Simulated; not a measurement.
Reaction (silylene formation by 1,1-elimination): `[SiH3][CH2][AlH][SiH2]Cl` → `[SiH3][CH2][AlH][Cl]` + `[SiH2]`

Gas-phase electronic energies from the program, PBE0-D4/def2-TZVP geometries. CBS: MP2 limit from def2 TZ/QZ plus the TZ coupled-cluster correction, frozen cores. This one scheme is used for every species. Functionals use def2-TZVPP. B3LYP here is the variant with VWN-RPA as its local correlation; programs differ in this. One conformer a species, not always the lowest. Close contacts that the SMILES don't draw, and that count in the energies: Cl···Al 2.50 Å in `[SiH3][CH2][AlH][SiH2]Cl`.

Q: Is it downhill or uphill in electronic energy at CCSD(T)/CBS, and by how much? (Estimate.)

A: the program gave: Uphill: ΔE = +1.61 eV.

Q: What do these levels give: PBE-D4, r2SCAN-D4, PBE0-D4, B2PLYP, B3LYP, HF/def2-TZVPP, SCS-MP2/def2-TZVPP, CCSD(T)/def2-TZVPP, HF/def2-QZVPP, MP2/def2-QZVPP, SCS-MP2/def2-QZVPP, MP2/CBS(def2)? (An estimate is asked.)

A: The calculation gave: PBE-D4 1.87, r2SCAN-D4 1.88, PBE0-D4 1.87, B2PLYP 1.48, B3LYP 1.37, HF/def2-TZVPP 1.09, SCS-MP2/def2-TZVPP 1.53, CCSD(T)/def2-TZVPP 1.53, HF/def2-QZVPP 1.09, MP2/def2-QZVPP 1.73, SCS-MP2/def2-QZVPP 1.57, MP2/CBS(def2) 1.77 eV.

Largest T1 diagnostic among the species: 0.014.

In def2-TZVPP, CCSD(T) changes the Hartree–Fock value by +0.45 eV (the triples alone add +0.10 eV) and MP2 changes it by +0.60 eV. The D4 term adds +0.21 eV with B3LYP and +0.12 eV with PBE0; it sums over pairs of atoms, weighted by their polarisabilities, and B3LYP, whose exchange is more repulsive, gets the larger term.

Wall-clock times of runs on species here (3 to 13 atoms): CCSD(T)/def2-QZVPP single point, 2.1 s on 2 threads; PBE0-D4/def2-TZVPP single point (3 runs), 0.25 to 8.5 s each on 2 to 4 threads; PBE0-D4/def2-TZVP relaxation (3 runs), 1.3 s to 1.9 min each on 2 to 4 threads; CCSD(T)/def2-TZVPP single point (3 runs), 0.35 s to 17 min each on 2 to 4 threads. They ran on Arm Neoverse V1 or Intel Xeon Platinum 8259CL (where recorded). Some hosts were shared, so the times are rough. The program was a development build.
